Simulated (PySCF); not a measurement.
**Cost of excited-state runs on `InChI=1S/C7H6O2/c1-2-6-4-9-5-7(6)3-8/h1,3-4,7H,5H2/t7-/m1/s1`**

Bonds (- single, = double, # triple, : aromatic): C1#C2 1.201 Å, C2-C3 1.400 Å, C3=C4 1.338 Å, C4-O5 1.351 Å, O5-C6 1.428 Å, C6-C7 1.541 Å, C7-C8 1.507 Å, C8=O9 1.196 Å, C7-C3 1.525 Å. C1 carries H10; C4 carries H11; C6 carries H12, H13; C7 carries H14; C8 carries H15. Stereochemistry as in C#CC1=COC[C@H]1C=O. H12 is cis to C8 on the ring; H13 is trans to C8 on the ring.

PySCF with density fitting, on 1 thread of an Arm Neoverse V1, shared host. Command: `OMP_NUM_THREADS=1 python excited_run.py task.json out`

(1) How long does this run take, and how much memory?
- magnetisability and related constants, PBE0/pcSseg-1; usual settings

Results:

(1) 
```
                                  run          level  basis functions  wall time  peak memory (GiB)
magnetisability and related constants  PBE0/pcSseg-1              183       32 s               0.82
```
Times from a shared host are rough.
